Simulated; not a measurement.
Sg+, 105 electrons, occupied as [Rn] 5f14 6d3 7s2.

All-electron calculation, scalar-relativistic Kohn-Sham, Slater X-alpha with alpha = 0.767, spin-polarised, spherical densities, finite nucleus; open shells are filled with parallel spins first (spin-orbit coupling, left out, can overturn this in heavy ions); Fermi nuclear charge, rms radius 5.97 fm (estimated from 0.836 A^(1/3) + 0.57 fm). Program: a radial shooting solver on a logarithmic mesh with Libxc functionals.

Energy parts (hartree):
total: -40512.4048
kinetic: 51312.3123
electron-nucleus: -105833.8737
Hartree: 14681.9463
exchange: -672.7897

Orbitals (lengths in bohr, moments of r in powers of bohr; <r^-3> diverges for s and p1/2):
\begin{tabular}{lrrrrrr}
orbital & occ. & eigenvalue (hartree) & <r^4> & <r^-3> & <r> & <1/r> \\ \hline
1s down & 1 & -6092.853 & 8.797e-08 & - & 0.01087 & 163.1 \\
1s up & 1 & -6092.853 & 8.797e-08 & - & 0.01087 & 163.1 \\
2s up & 1 & -1209.129 & 0.00001111 & - & 0.04557 & 38.57 \\
2s down & 1 & -1209.127 & 0.00001111 & - & 0.04557 & 38.57 \\
2p up & 3 & -943.2658 & 0.00001213 & 89390 & 0.04462 & 29.11 \\
2p down & 3 & -943.2634 & 0.00001213 & 89390 & 0.04462 & 29.11 \\
3s up & 1 & -319.3144 & 0.0003917 & - & 0.1183 & 13.94 \\
3s down & 1 & -319.3135 & 0.0003917 & - & 0.1183 & 13.94 \\
3p up & 3 & -247.6922 & 0.0005358 & 22990 & 0.1261 & 11.36 \\
3p down & 3 & -247.6913 & 0.0005358 & 22990 & 0.1261 & 11.36 \\
3d up & 5 & -198.8841 & 0.0004247 & 2187 & 0.1158 & 10.33 \\
3d down & 5 & -198.8825 & 0.0004247 & 2187 & 0.1158 & 10.33 \\
4s up & 1 & -88.43850 & 0.007411 & - & 0.2528 & 6.117 \\
4s down & 1 & -88.43640 & 0.007411 & - & 0.2528 & 6.117 \\
4p up & 3 & -65.17286 & 0.01132 & 6510 & 0.2792 & 5.123 \\
4p down & 3 & -65.17079 & 0.01132 & 6510 & 0.2792 & 5.123 \\
4d up & 5 & -46.56468 & 0.01377 & 579.4 & 0.2881 & 4.605 \\
4d down & 5 & -46.56229 & 0.01377 & 579.4 & 0.2881 & 4.605 \\
4f up & 7 & -28.48995 & 0.01306 & 135.5 & 0.2754 & 4.261 \\
4f down & 7 & -28.48781 & 0.01306 & 135.5 & 0.2754 & 4.261 \\
5s up & 1 & -21.75322 & 0.1127 & - & 0.5046 & 2.875 \\
5s down & 1 & -21.74874 & 0.1127 & - & 0.5046 & 2.875 \\
5p up & 3 & -14.11796 & 0.1987 & 1780 & 0.5778 & 2.398 \\
5p down & 3 & -14.11385 & 0.1986 & 1780 & 0.5778 & 2.398 \\
5d up & 5 & -7.52774 & 0.3616 & 136.1 & 0.6595 & 2.031 \\
5d down & 5 & -7.52271 & 0.3601 & 136.2 & 0.6592 & 2.031 \\
6s up & 1 & -3.72672 & 2.394 & - & 1.078 & 1.248 \\
6s down & 1 & -3.69329 & 2.334 & - & 1.072 & 1.255 \\
6p up & 3 & -1.87089 & 6.461 & 297.1 & 1.363 & 0.9544 \\
6p down & 3 & -1.80733 & 6.218 & 306.4 & 1.350 & 0.9657 \\
5f up & 7 & -1.49416 & 1.411 & 20.06 & 0.8573 & 1.530 \\
5f down & 7 & -1.47741 & 1.339 & 20.28 & 0.8505 & 1.539 \\
7s up & 1 & -0.55470 & 101.0 & - & 2.719 & 0.4633 \\
6d up & 3 & -0.48015 & 45.25 & 10.77 & 2.104 & 0.6058 \\
7s down & 1 & -0.47497 & 123.1 & - & 2.829 & 0.4446 \\
6d down & 0 & -0.39081 & 54.36 & 10.75 & 2.152 & 0.5999 \\
\end{tabular}

The highest occupied level is 7s down at -12.924 eV. The density falls to 0.001 e/bohr^3 at r = 4.40 bohr. Summed over all electrons, <r^2> = 70.66 bohr^2, which gives a Langevin (diamagnetic) susceptibility term of -56 x 10^-6 cm^3/mol. Spin moment in Bohr magnetons: 3.

Cost: the calculation behind this needed 0.78 s on one thread (processor not recorded).
